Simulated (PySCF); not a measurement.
Members of the series B-XY, Y = hydroxy; each row names its spin state. Gas-phase values, no solvent. One relaxed conformer stands for each flexible species; it need not be the lowest. Strings in code marks are SMILES.

Quantity: adiabatic spin-state energy, in kJ/mol. Levels without diffuse functions put anions too high.

A: `[BH-]O`: multiplicity 3 minus multiplicity 1
B: `O[B-][AlH2]`: multiplicity 3 minus multiplicity 1
C: `O[B-]O`: multiplicity 3 minus multiplicity 1
D: `O[B-]S`: multiplicity 3 minus multiplicity 1
E: `N[B-]O`: multiplicity 3 minus multiplicity 1
F: `O=C[B-]O`: multiplicity 3 minus multiplicity 1

Question: Rank these by adiabatic spin-state energy (lowest first), as B3LYP/3-21G // B3LYP-D3(BJ)/def2-TZVPD (PySCF) gives it.

Answer: F (-16.29 kJ/mol), B (46.6 kJ/mol), D (120.0 kJ/mol), A (147.1 kJ/mol), C (331.0 kJ/mol), E (333.6 kJ/mol)
